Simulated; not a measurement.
Computed with an electronic-structure code on PBE0-D4/def2-TZVP structures; ΔE is electronic, products minus reactants. CCSD(T)/CBS adds triple-zeta CCSD(T) − MP2 to the extrapolated MP2 energy (def2 sets, frozen cores). This one scheme is used for every species. DFT in def2-TZVPP. B3LYP here is the variant with VWN-RPA as its local correlation; programs differ in this. Each species was taken in one conformer, which may not be the lowest.

Reaction (hydrogenolysis of a C–Si bond): `BC(C=O)[SiH2]Cl` + H₂ → `BCC=O` + `[SiH3]Cl`

```csv
level,ΔE (kJ/mol),difference from CCSD(T)/CBS
PBE-D4,1.2,3.6
r2SCAN-D4,0.0,2.4
PBE0-D4,-3.4,-1.0
ωB97M-V,-3.3,-0.9
PBE,-10.5,-8.1
r2SCAN,-3.2,-0.8
B3LYP,-24.2,-21.8
HF/def2-TZVPP,-42.6,-40.2
MP2/def2-TZVPP,5.8,8.2
SCS-MP2/def2-TZVPP,-4.8,-2.4
CCSD(T)/def2-TZVPP,-3.3,-0.9
HF/def2-QZVPP,-43.3,-40.9
MP2/def2-QZVPP,6.1,8.5
SCS-MP2/def2-QZVPP,-4.7,-2.3
HF/CBS(def2),-43.4,-41.0
MP2/CBS(def2),6.7,9.1
CCSD(T)/CBS,-2.4,0
```

Largest T1 diagnostic among the species: 0.014.

In def2-TZVPP, CCSD(T) changes the Hartree–Fock value by +39.4 kJ/mol (the triples alone add +7.9 kJ/mol) and MP2 changes it by +48.4 kJ/mol. The D4 term adds +18.7 kJ/mol with B3LYP and +10.4 kJ/mol with PBE0; it sums over pairs of atoms, weighted by their polarisabilities, and B3LYP, whose exchange is more repulsive, gets the larger term.

CCSD(T)/CBS has its own doubt, a few kJ/mol and more with outer-core shells, so smaller differences from it don't rank the levels.

Wall times of runs on species here (2 to 12 atoms): PBE-D4/def2-TZVPP single point (4 runs), 0.1 to 3.9 s each on 2 to 4 threads; B97M-V/def2-TZVPP single point (3 runs), 0.15 to 8 s each on 2 threads; PBE0-D4/def2-TZVP vibrational analysis (3 runs), 0.15 to 84 s each on 2 threads; PBE0-D4/def2-TZVP relaxation (4 runs), 0.15 to 90 s each on 2 to 4 threads. They ran on Arm Neoverse V1 or Arm Neoverse V2 (where recorded). Some hosts were shared, and the program was a development build.
